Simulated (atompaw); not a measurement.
## Reading a pseudo-wave (Pu (Z = 94))

Columns: radius, all-electron u(r) and pseudo u(r) of the 7p shell (level -0.92 eV) of plutonium in the configuration [Xe] 4f14 5d10 5f6 6s2 6p6 6d1 7s1 7p0; PBEsol, scalar-relativistic, PAW (atompaw) scheme, atompaw 4.2.0.5.

```tsv
r (bohr)	all-electron	pseudo
0.115	0.0462	-0.0002
0.231	-0.0612	-0.0010
0.346	-0.0245	-0.0022
0.462	0.0649	-0.0040
0.577	0.0986	-0.0062
0.692	0.0728	-0.0088
0.808	0.0155	-0.0118
0.923	-0.0470	-0.0151
1.038	-0.1002	-0.0185
1.154	-0.1384	-0.0219
1.269	-0.1599	-0.0250
1.385	-0.1667	-0.0274
1.500	-0.1611	-0.0288
1.615	-0.1460	-0.0286
1.731	-0.1236	-0.0261
1.846	-0.0965	-0.0207
1.962	-0.0658	-0.0116
2.077	-0.0336	0.0016
2.192	-0.0005	0.0194
2.308	0.0328	0.0420
2.423	0.0654	0.0684
2.538	0.0969	0.0974
2.654	0.1275	0.1275
2.769	0.1563	0.1563
2.885	0.1839	0.1839
3.000	0.2095	0.2095
```

**Question.** How many radial nodes do the two functions have?

**Answer.** The all-electron 7p function has n − l − 1 = 5 (the table is too coarse to show those close to the nucleus); the pseudo-wave has 1, since 1 lower shell of the same l stays in the valence.

**Question.** At about which radius was the pseudo-wave matched?

**Answer.** 2.70 bohr, where the columns begin to agree (steps of 0.12 bohr).

**Question.** Is the pseudo-wave norm-conserving?

**Answer.** No, it belongs to a PAW set: the norm inside the radius is not constrained, and the difference is carried by the augmentation charge.

Timing: the atompaw run behind this took 2.3 min (wall time) on one thread (processor not recorded).
